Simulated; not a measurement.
Relaxation of InI3 (intended: SMILES [I][In]([I])[I]; every atom displaced at random, sigma 0.20 A). Method: PBE0-D3(BJ)/def2-TZVP with def2 ECPs, restricted.

Input:
```yaml
crystal:
  periodic: [false, false, false]
  atoms:
    - { symbol: In, position_ang: [-0.1511, 0.1091, 0.3955] }
    - { symbol: I, position_ang: [2.388, -0.5985, -0.9665] }
    - { symbol: I, position_ang: [-0.6487, -1.4136, 2.048] }
    - { symbol: I, position_ang: [-1.5882, 1.9031, -1.477] }
basis:
  gaussian: { orbitals: def2-TZVP }
hamiltonian:
  xc: pbe0
  dispersion: d3bj
magnetization:
  spin_polarized: false
relax:
  f_tol: 0.004
  max_steps: 150
  escape_saddle: false
```

Output:

```
[...]
integrals: 0.17 GiB planned
1735 factors; their error is unknown
mean field: 1.54 GiB planned
mean field evaluation 1: about -29479.1620 eV, gradient 1.9e1 eV
mean field evaluation 2: about -29477.4292 eV, gradient 3.2e1 eV
mean field evaluation 4: about -29480.3612 eV, gradient 1.1e0 eV
mean field evaluation 8: about -29480.3652 eV, gradient 2.0e-2 eV
mean field evaluation 16: about -29481.2356 eV, gradient 3.8e-4 eV
mean field -29481.23556053 eV, -1083.4154237501 hartree, gradient 1.1e-5 eV, S^2 0.000000; 0 other end points of the search recorded, 0 dependent functions left out
the calculation of the forces begins
reference -29481.23558924 eV, -1083.4154248053 hartree; 48, 48 occupied and 152, 152 virtual orbitals, 1735 factors
relax step   1: F+E_penalty+E_count = -29481.41745091 eV  Δ(F+E_penalty+E_count) = +0.000e0 eV  max|allowed force component| = 6.613e0 eV/Å  Δτ_max = 0.0000 Å  (30 SCF iters, accepted)
these checks for a lower state are left out or cut short: starts, cluster_reference, orbital_swaps, neighbouring_geometries, increment
integrals: 0.17 GiB planned
1735 factors; their error is unknown
mean field: 1.54 GiB planned
mean field -29482.56489008 eV, -1083.4642757103 hartree, gradient 6.4e-6 eV, S^2 0.000000; 0 other end points of the search recorded, 0 dependent functions left out
the calculation of the forces begins
reference -29482.56491848 eV, -1083.4642767539 hartree; 48, 48 occupied and 152, 152 virtual orbitals, 1735 factors
relax step   2: F+E_penalty+E_count = -29482.74519641 eV  Δ(F+E_penalty+E_count) = -1.328e0 eV  max|allowed force component| = 1.423e0 eV/Å  Δτ_max = 0.1950 Å  (36 SCF iters, accepted)
these checks for a lower state are left out or cut short: starts, cluster_reference, orbital_swaps, neighbouring_geometries, increment
integrals: 0.17 GiB planned
1735 factors; their error is unknown
mean field: 1.54 GiB planned
mean field evaluation 32: about -29482.8559 eV, gradient 1.2e0 eV
mean field -29482.85682274 eV, -1083.4750040377 hartree, gradient 2.2e-5 eV, S^2 0.000000; 0 other end points of the search recorded, 0 dependent functions left out
the calculation of the forces begins
reference -29482.85685087 eV, -1083.4750050713 hartree; 48, 48 occupied and 152, 152 virtual orbitals, 1735 factors
relax step   3: F+E_penalty+E_count = -29483.04096827 eV  Δ(F+E_penalty+E_count) = -2.958e-1 eV  max|allowed force component| = 4.327e-1 eV/Å  Δτ_max = 0.1933 Å  (36 SCF iters, accepted)
these checks for a lower state are left out or cut short: starts, cluster_reference, orbital_swaps, neighbouring_geometries, increment
integrals: 0.17 GiB planned
1735 factors; their error is unknown
mean field: 1.55 GiB planned
mean field -29482.91200344 eV, -1083.4770318908 hartree, gradient 2.8e-5 eV, S^2 0.000000; 0 other end points of the search recorded, 0 dependent functions left out
the calculation of the forces begins
reference -29482.91203139 eV, -1083.4770329181 hartree; 48, 48 occupied and 152, 152 virtual orbitals, 1735 factors
relax step   4: F+E_penalty+E_count = -29483.10006841 eV  Δ(F+E_penalty+E_count) = -5.910e-2 eV  max|allowed force component| = 1.227e-2 eV/Å  Δτ_max = 0.1275 Å  (31 SCF iters, accepted)
these checks for a lower state are left out or cut short: starts, cluster_reference, orbital_swaps, neighbouring_geometries, increment
integrals: 0.17 GiB planned
1735 factors; their error is unknown
mean field: 1.55 GiB planned
mean field -29482.91215161 eV, -1083.4770373360 hartree, gradient 1.9e-5 eV, S^2 0.000000; 0 other end points of the search recorded, 0 dependent functions left out
the calculation of the forces begins
reference -29482.91217956 eV, -1083.4770383633 hartree; 48, 48 occupied and 152, 152 virtual orbitals, 1735 factors
relax step   5: F+E_penalty+E_count = -29483.10021858 eV  Δ(F+E_penalty+E_count) = -1.502e-4 eV  max|allowed force component| = 8.772e-4 eV/Å  Δτ_max = 0.0085 Å  (32 SCF iters, accepted)
integrals: 0.17 GiB planned
1735 factors; their error is unknown
mean field: 1.55 GiB planned
mean field evaluation 64: about -29482.0478 eV, gradient 1.8e-2 eV
mean field -29482.91215161 eV, -1083.4770373360 hartree, gradient 1.9e-5 eV, S^2 0.000000; 1 other end points of the search recorded, 0 dependent functions left out
the calculation of the forces begins
reference -29482.91217956 eV, -1083.4770383633 hartree; 48, 48 occupied and 152, 152 virtual orbitals, 1735 factors
Total energy: -29483.10024654 eV, -1083.4839496971 hartree
Atom 0 at    -0.000397     0.000385     0.000317 Å, force     0.000416    -0.000463    -0.000652 eV/Å
Atom 1 at     2.407278    -0.486073    -0.960611 Å, force     0.000215     0.000195    -0.000062 eV/Å
Atom 2 at    -0.850250    -1.287807     2.139246 Å, force    -0.000576     0.000693    -0.000164 eV/Å
Atom 3 at    -1.556632     1.773595    -1.178952 Å, force    -0.000054    -0.000425     0.000877 eV/Å
Dipole moment:    -0.000484     0.000276     0.000269 e Å
```

Vibrations at the relaxed geometry, end of the output:

```
these checks for a lower state are left out or cut short: stability, starts, cluster_reference, orbital_swaps, neighbouring_geometries, increment
integrals: 0.17 GiB planned
1735 factors; their error is unknown
mean field: 1.55 GiB planned
mean field -29482.91218293 eV, -1083.4770384870 hartree, gradient 1.1e-6 eV, S^2 0.000000; 0 other end points of the search recorded, 0 dependent functions left out
the calculation of the forces begins
reference -29482.91221085 eV, -1083.4770395131 hartree; 48, 48 occupied and 152, 152 virtual orbitals, 1735 factors
Total energy: -29483.10024783 eV, -1083.4839497447 hartree
Atom 0 at    -0.000396     0.000385     0.000317 Å, force     0.000357    -0.000438    -0.000620 eV/Å
Atom 1 at     2.407278    -0.486073    -0.960611 Å, force     0.000185     0.000189    -0.000044 eV/Å
Atom 2 at    -0.850250    -1.287807     2.139246 Å, force    -0.000514     0.000641    -0.000148 eV/Å
Atom 3 at    -1.556632     1.773595    -1.178952 Å, force    -0.000028    -0.000392     0.000812 eV/Å
Dipole moment:    -0.000482     0.000275     0.000268 e Å
Vibrations: 46.02 46.02 65.28 150.15 231.16 231.24 cm⁻¹, zero-point energy 0.047727 eV
```

Outcome: the intended bonds are there; minimum. Bonds are judged by distance (1.2 times the sum of covalent radii, 1.32 for bridging hydrogen, 1.5 where pieces are held stiffly; atoms across a flat four-ring of two O, N, S or halogen bridges, and doubly bridged s-block atoms, are not joined).
